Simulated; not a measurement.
Someone proposes this structure and relaxes it. S7, start arrangement: zigzag chain.

```xyz
7

S     -0.4716     0.0000    -5.7442
S      0.6288     0.0000    -3.8294
S     -0.4716     0.0000    -1.9147
S      0.6288     0.0000     0.0000
S     -0.4716     0.0000     1.9147
S      0.6288     0.0000     3.8294
S     -0.4716     0.0000     5.7442
```
Charge 0, spin multiplicity 1.

Method: PBE0-D3(BJ)/def2-TZVP, restricted.

After 17 energy evaluations the energy has fallen by 61.8 kcal/mol and the network of the start is kept, and the end is a bent chain S–S–S–S–S–S–S. The end point (C2v): saddle of order 2 or more (367i, 47i, 31i cm⁻¹; values under 40i may be noise). The lowest imaginary mode moves mainly S4. The symmetry of the start probably held the run here.
Followed downhill from there, the structure relaxes by a further 34.8 kcal/mol and now the atoms rearrange to a network that is three-dimensional, 7 bonds (2 S with 1 neighbour, 3 S with 2 neighbours, 2 S with 3 neighbours). No longer counted as bonds: S3–S4 (2.25 → 3.25 Å). Newly counted as bonds: S1–S6 (8.17 → 2.22 Å), S2–S4 (3.45 → 2.30 Å). The end point (C1): minimum.

Final geometry:
Bond lengths (Å): S1–S2 2.085, S1–S6 2.216, S2–S3 1.910, S2–S4 2.296, S4–S5 1.969, S5–S6 2.160, S6–S7 1.905; angles (°): S2–S1–S6 105.8, S1–S2–S3 115.8, S1–S2–S4 95.3, S3–S2–S4 100.9, S2–S4–S5 105.1, S4–S5–S6 94.3, S1–S6–S5 90.1, S1–S6–S7 105.1, S5–S6–S7 110.7.

Another start of this set ends 41.6 kcal/mol lower at this level (s1ssssss1; Cs). The multiplicity was held at 1; other spin states were not compared, and one may lie lower. Bonds are judged by distance (1.2 times the sum of covalent radii, 1.32 for bridging hydrogen, 1.5 where pieces are held stiffly; atoms across a flat four-ring of two O, N, S or halogen bridges, and doubly bridged s-block atoms, are not joined).
